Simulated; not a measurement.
Results of a calculation; reference values are marked as such.
Ionisation of the bohrium ion Bh8+, [Rn] 5f13, to [Rn] 5f12 as the strength of local exchange is varied. Code: a radial shooting solver on a logarithmic mesh with Libxc functionals. Model: Dirac Kohn-Sham, Slater X-alpha exchange (alpha = 2/3 is LDA exchange), no correlation, spin-unpolarised, spherical densities, point nucleus; open shells fill j = l - 1/2 first.

alpha  E(Bh8+) (hartree)  exchange (hartree)  IE (eV)  -e of the level emptied (eV)  <r> of it (bohr)
0.667        -41838.8880           -606.5942   152.78                140.98 (5f7/2)            0.8140
0.749        -41913.5283           -682.3827   156.73                144.82 (5f7/2)            0.8077
0.907        -42057.7224           -829.1637   164.48                152.38 (5f7/2)            0.7961
0.909        -42059.5508           -831.0280   164.58                152.48 (5f7/2)            0.7959
0.912        -42062.2935           -833.8248   164.73                152.63 (5f7/2)            0.7957
0.913        -42063.2078           -834.7571   164.78                152.68 (5f7/2)            0.7956
0.993        -42136.4152           -909.4719   168.79                156.59 (5f7/2)            0.7899
1.025        -42165.7336           -939.4286   170.41                158.16 (5f7/2)            0.7877

NIST Atomic Spectra Database: 148 +/- 2.2 eV (theoretical). The central value is not met in this range of alpha. Spin polarisation and multiplet splitting are left out, so open shells lie too high by an amount that depends on their filling.

Beside tabulated values, note that spin-unpolarised runs miss the spin-polarisation part of the exchange energy of open shells.

Timing: 16 timed runs behind this needed 0.24 to 0.26 s of wall time each (median 0.26 s), on one thread (processor not recorded).
